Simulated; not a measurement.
Values are calculated unless marked as measured or tabulated.
I4+, 49 electrons, occupied as [Kr] 4d9 5s2 5p1 4f1 (not the ground configuration).

Code: a radial shooting solver on a logarithmic mesh with Libxc functionals. Model: Dirac Kohn-Sham, BLYP, spin-unpolarised, spherical densities, point nucleus; open shells are shared between the two j in proportion to 2j + 1.

Energy parts (eV):
total: -193564.560
kinetic: 205200.117
electron-nucleus: -467909.247
Hartree: 74055.089
exchange-correlation: -4910.519

Orbitals (lengths in bohr, moments of r in powers of bohr; r(max) is where P^2 peaks; r(90%) holds 90 % of the orbital's charge):
| orbital | occ. | eigenvalue (eV) | <r^2> | <1/r> | r(max) | r(90%) |
|---|---|---|---|---|---|---|
| 1s1/2 | 2 | -33021.05 | 0.001005 | 56.85 | 0.01753 | 0.0490 |
| 2s1/2 | 2 | -5146.552 | 0.01613 | 13.27 | 0.09925 | 0.181 |
| 2p1/2 | 2 | -4832.530 | 0.01192 | 13.25 | 0.07612 | 0.162 |
| 2p3/2 | 4 | -4533.617 | 0.01321 | 12.22 | 0.08091 | 0.169 |
| 3s1/2 | 2 | -1080.827 | 0.1126 | 4.732 | 0.2858 | 0.461 |
| 3p1/2 | 2 | -951.0178 | 0.1073 | 4.643 | 0.2722 | 0.457 |
| 3p3/2 | 4 | -894.7196 | 0.1154 | 4.388 | 0.2828 | 0.473 |
| 3d3/2 | 4 | -666.0274 | 0.09706 | 4.244 | 0.2297 | 0.450 |
| 3d5/2 | 6 | -654.1769 | 0.09940 | 4.179 | 0.2328 | 0.455 |
| 4s1/2 | 2 | -231.3633 | 0.6123 | 1.912 | 0.6791 | 1.06 |
| 4p1/2 | 2 | -185.8375 | 0.6704 | 1.804 | 0.6963 | 1.12 |
| 4p3/2 | 4 | -174.6765 | 0.7190 | 1.723 | 0.7202 | 1.16 |
| 4d3/2 | 3.6 | -101.1292 | 0.9315 | 1.483 | 0.7667 | 1.36 |
| 4d5/2 | 5.4 | -99.3350 | 0.9530 | 1.463 | 0.7750 | 1.37 |
| 5s1/2 | 2 | -59.6009 | 3.447 | 0.7509 | 1.605 | 2.50 |
| 5p1/2 | 0.333333 | -47.5564 | 4.277 | 0.6690 | 1.766 | 2.81 |
| 5p3/2 | 0.666667 | -45.8429 | 4.549 | 0.6453 | 1.825 | 2.89 |
| 4f5/2 | 0.428571 | -26.0047 | 3.761 | 0.7803 | 1.137 | 2.94 |
| 4f7/2 | 0.571429 | -25.9216 | 3.801 | 0.7753 | 1.148 | 2.96 |

The highest occupied level is 4f7/2 at -25.922 eV. Summed over all electrons, <r^2> = 31.07 bohr^2, which gives a Langevin (diamagnetic) susceptibility term of -24.6 x 10^-6 cm^3/mol.

The run behind this took 0.21 s (wall time) on one thread (processor not recorded).
